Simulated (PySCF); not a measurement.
Precursor series Hf CH3-Br. All species are isolated molecules in the gas phase. One relaxed conformer stands for each flexible species; it need not be the lowest.

The dipole moment from two functionals at the same geometries (r2SCAN-D4/def2-SVP), both in PySCF: PBE-D3(BJ)/def2-TZVP and B3LYP-D3(BJ)/def2-TZVP. B3LYP has the VWN-RPA correlation part, as in Gaussian. 

```csv
species,PBE-D3(BJ)/def2-TZVP (D),B3LYP-D3(BJ)/def2-TZVP (D)
0 of 4 CH3 replaced by Br,0.01,0.01
1 of 4 CH3 replaced by Br,1.70,1.70
3 of 4 CH3 replaced by Br ([Hf(CH3)(Br)3]),1.06,1.06
4 of 4 CH3 replaced by Br ([Hf(Br)4]),0.00,0.00
```

Over these rows, drawn at random from the members with no instability flagged (it was tested for open shells, ions and some series alone), PBE minus B3LYP-D3(BJ): mean 0.00 D, from 0.00 D to 0.00 D.
